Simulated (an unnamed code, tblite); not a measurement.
Removing and adding an electron: TaS(OiPr)3 (C₉H₂₁O₃STa). Total charge 0; singlet. Geometry: PBE-D4/def2-SVP. The unnamed code, gas phase; energy differences of separate SCF runs; the oxidised species was run as a doublet alone; the reduced species was run as a doublet alone.

```xyz
35

Ta   -0.0986   -0.2287    0.1851
S    -1.0235   -0.5857   -1.7825
O     0.5463   -1.8704    0.9005
C     0.9214   -3.2144    0.5786
C     1.9796   -3.2046   -0.5242
C    -0.3195   -4.0233    0.2084
H     1.3683   -3.6319    1.5102
H     1.5540   -2.7765   -1.4565
H     2.3326   -4.2327   -0.7420
H     2.8546   -2.5937   -0.2226
H    -1.0597   -4.0026    1.0334
H    -0.7948   -3.5997   -0.7008
H    -0.0522   -5.0802    0.0066
O    -1.4032    0.5177    1.3514
C    -2.6537    1.2084    1.4206
C    -2.5757    2.5014    0.6115
C    -2.9976    1.4358    2.8893
H    -3.4218    0.5431    0.9615
H    -1.8024    3.1767    1.0336
H    -3.5481    3.0338    0.6249
H    -2.3162    2.2810   -0.4439
H    -3.0211    0.4741    3.4381
H    -2.2400    2.0905    3.3668
H    -3.9904    1.9192    2.9877
O     1.3455    0.9852   -0.0491
C     2.0830    1.7766   -0.9870
C     1.1608    2.8133   -1.6242
C     2.7564    0.8654   -2.0106
H     2.8653    2.2989   -0.3900
H     0.3636    2.3069   -2.2071
H     1.7279    3.4774   -2.3070
H     0.6824    3.4416   -0.8464
H     3.4052    0.1222   -1.5055
H     1.9890    0.3204   -2.5986
H     3.3827    1.4548   -2.7101
```

In the def2 sets Ta takes a core potential; there is no spin–orbit coupling. The xTB rows come from tblite. Single mean-field runs in def2-TZVP are fitted with def2-universal-jkfit. HOMO above LUMO, or a gap near zero within one spin, warns that the state may not be the lowest or that an electron is smeared out.

Problem. Estimate orbital energies and vertical ionisation energies and electron affinities at: GFN1-xTB; GFN2-xTB; PBE-D4/def2-TZVP; B97M-V/def2-TZVP; PBE0-D4/def2-TZVP.

Solution. 
```csv
level,−HOMO (eV),vertical IE (eV),−LUMO (eV),vertical EA (eV),HOMO–LUMO gap (eV),IE − EA (eV),remarks
GFN1-xTB,10.32,12.93,6.90,4.56,3.42,8.37,–
GFN2-xTB,9.82,12.44,6.73,4.27,3.09,8.18,–
PBE-D4/def2-TZVP,5.84,8.29,1.59,-0.75,4.26,9.04,"HOMO above zero (-1 doublet), gap within one spin near zero (+1 doublet), gap within one spin near zero (-1 doublet)"
B97M-V/def2-TZVP,6.15,8.50,1.40,-0.83,4.75,9.34,"HOMO above zero (-1 doublet), gap within one spin near zero (-1 doublet)"
PBE0-D4/def2-TZVP,6.99,8.62,0.79,-0.63,6.19,9.25,HOMO above zero (-1 doublet)
```

Relaxing the oxidised species (PBE-D4/def2-SVP) changes its energy by -0.51 eV at PBE-D4/def2-TZVP, so the adiabatic ionisation energy to this nearest minimum is 7.78 eV. At PBE0-D4/def2-TZVP it is 7.85 eV.     A HOMO above zero means that the electron is unbound at that level or that self-interaction error raises the level; the energy of removing that electron tells which. Raw xTB energy differences between charge states are shifted by several eV; the methods need an empirical correction for them. Sets without diffuse functions give affinities that are too small. A negative affinity means that the extra electron isn't bound; its size then hangs on the basis.

Wall-clock times with 35 atoms in the input: PBE-D4/def2-TZVP single point in the unnamed code (4 runs), 3.2 to 9.5 s each on one NVIDIA H100 GPU, with 2 threads; PBE0-D4/def2-TZVP single point in the unnamed code (3 runs), 4 to 9.5 s each on one NVIDIA H100 GPU, with 2 threads; B97M-V/def2-TZVP single point in the unnamed code (3 runs), 10 to 22 s each on one NVIDIA H100 GPU, with 2 threads. They ran on 2 threads of AMD EPYC 7R13, plus one NVIDIA H100 GPU. Each time covers all that its run computed. The hosts and some GPUs were shared, and the unnamed code was a development build.
